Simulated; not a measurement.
Fl I, configuration [Rn] 5f14 6d10 7s2 7p2 (a chosen configuration; the ground configuration is not known).

All-electron calculation, non-relativistic Kohn-Sham, HCTH/407, spin-polarised, spherical densities, point nucleus; open shells are filled with parallel spins first (spin-orbit coupling, left out, can overturn this in heavy ions); relativity is left out, which matters for an element this heavy. Program: a radial shooting solver on a logarithmic mesh with Libxc functionals.

Energy parts (eV):
total: -1162524.92
kinetic: 1162345.52
electron-nucleus: -2753504.28
Hartree: 446130.45
exchange-correlation: -17496.60

Orbitals (lengths in bohr, moments of r in powers of bohr; r(90%) holds 90 % of the orbital's charge):
orbital	occ.	eigenvalue (eV)	<r^4>	<r^2>	r(90%)
1s up	1	-156783.4	1.381e-07	0.0002344	0.0235
1s down	1	-156783.4	1.381e-07	0.0002344	0.0235
2s up	1	-28433.37	0.00002087	0.003542	0.0841
2s down	1	-28433.36	0.00002087	0.003542	0.0841
2p up	3	-27706.90	0.00001278	0.002586	0.0745
2p down	3	-27706.90	0.00001278	0.002586	0.0745
3s up	1	-7718.717	0.0006281	0.02066	0.196
3s down	1	-7718.711	0.0006281	0.02066	0.196
3p up	3	-7345.066	0.0005332	0.01865	0.189
3p down	3	-7345.058	0.0005332	0.01865	0.189
3d up	5	-6645.336	0.0003255	0.01384	0.167
3d down	5	-6645.330	0.0003255	0.01384	0.167
4s up	1	-2206.944	0.01043	0.08633	0.393
4s down	1	-2206.935	0.01043	0.08633	0.393
4p up	3	-2021.453	0.01027	0.08485	0.392
4p down	3	-2021.443	0.01027	0.08485	0.392
4d up	5	-1672.032	0.009597	0.08014	0.387
4d down	5	-1672.022	0.009597	0.08014	0.387
4f up	7	-1178.336	0.007556	0.06760	0.367
4f down	7	-1178.328	0.007556	0.06760	0.367
5s up	1	-555.0064	0.1439	0.3233	0.754
5s down	1	-554.9894	0.1439	0.3233	0.754
5p up	3	-472.7513	0.1599	0.3385	0.775
5p down	3	-472.7328	0.1599	0.3385	0.775
5d up	5	-322.5086	0.2040	0.3755	0.826
5d down	5	-322.4866	0.2039	0.3755	0.826
5f up	7	-128.0147	0.3664	0.4784	0.959
5f down	7	-127.9848	0.3664	0.4784	0.959
6s up	1	-96.9241	2.614	1.367	1.56
6s down	1	-96.8984	2.611	1.367	1.56
6p up	3	-68.6552	3.620	1.588	1.69
6p down	3	-68.6358	3.599	1.586	1.69
6d up	5	-23.4216	10.10	2.508	2.18
6d down	5	-23.2941	9.555	2.458	2.15
7s up	1	-9.0578	133.4	9.379	4.19
7s down	1	-7.7166	175.7	10.30	4.54
7p up	2	-4.0617	352.9	14.65	5.30
7p down	0	-3.2335	596.9	19.96	6.29

The highest occupied level is 7p up at -4.062 eV. Summed over all electrons, <r^2> = 101.9 bohr^2, which gives a Langevin (diamagnetic) susceptibility term of -80.7 x 10^-6 cm^3/mol. The density falls to 0.001 e/bohr^3 at r = 5.10 bohr. Spin moment in Bohr magnetons: 2.

The calculation behind this needed 0.5 s (wall time) on one thread (processor not recorded).
